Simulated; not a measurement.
`BCCO` + `[SH][GaH][Cl]` → `B[S][GaH][Cl]` + `CCO`  (ligand exchange at a B–C bond)

Computed with an electronic-structure code on PBE0-D4/def2-TZVP structures; ΔE is electronic, products minus reactants. CBS: MP2 limit from def2 TZ/QZ plus the TZ coupled-cluster correction, frozen cores. DFT in def2-TZVPP. B3LYP here is the variant with VWN-RPA as its local correlation; programs differ in this. HSE06 is defined as in plane-wave codes. For Ga outer-core shells are correlated without core-valence functions, which leaves a few kJ/mol of doubt a bond. Scalar relativity is left out up to krypton. One conformer a species, not always the lowest.

| level | ΔE (kJ/mol) | difference from CCSD(T)/CBS |
| --- | --- | --- |
| PBE0-D4 | -88.1 | -0.6 |
| B3LYP-D4 | -87.0 | 0.5 |
| r2SCANh-D4 | -87.8 | -0.3 |
| HSE06-D4 | -88.3 | -0.8 |
| BHLYP-D4 | -85.2 | 2.3 |
| ωB97X-V | -82.7 | 4.8 |
| ωB97M-V | -83.0 | 4.5 |
| PBE | -89.5 | -2.0 |
| revPBE | -89.4 | -1.9 |
| r2SCAN | -88.1 | -0.6 |
| B3LYP | -85.0 | 2.5 |
| BHLYP | -82.6 | 4.9 |
| RPA@PBE/def2-TZVPP | -87.3 | 0.2 |
| HF/def2-SVP | -80.5 | 7.0 |
| CCSD/def2-SVP | -90.6 | -3.1 |
| MP2/def2-QZVPP | -91.2 | -3.7 |
| CCSD(T)/CBS | -87.5 | 0 |

Largest T1 diagnostic among the species: 0.013.

Leaving LDA and LC-ωPBE aside and taking each functional with its dispersion term where it has one, the values, not all of them listed here, spread over 8.4 kJ/mol, from revPBE-D4 to CAM-B3LYP-D4. From BLYP to BHLYP (50 % exact exchange), in def2-TZVPP and without D4, ΔE moves by +4.1 kJ/mol. In def2-TZVPP, CCSD(T) changes the Hartree–Fock value by −9.7 kJ/mol (the triples alone add −3.2 kJ/mol) and MP2 changes it by −13.3 kJ/mol.

CCSD(T)/CBS has its own doubt, a few kJ/mol and more with outer-core shells, so smaller differences from it don't rank the levels.

Wall-clock times of runs on species here (5 to 11 atoms): revPBE-D4/def2-TZVPP single point (4 runs), 1.2 to 3.3 s each; CCSD(T)/def2-SVP single point (4 runs), 2 to 5.5 s each; CAM-B3LYP-D4/def2-TZVPP single point (4 runs), 1.8 to 6.5 s each; B97M-V/def2-TZVPP single point (4 runs), 4 to 16 s each; MP2/def2-QZVPP single point (3 runs), 15 to 29 s each; PBE0-D4/def2-TZVP vibrational analysis (4 runs), 63 s to 2.7 min each. They ran on 2 threads of Arm Neoverse V1 or Intel Xeon 6975P-C (where recorded). Some hosts were shared with other jobs. The program was a development build.
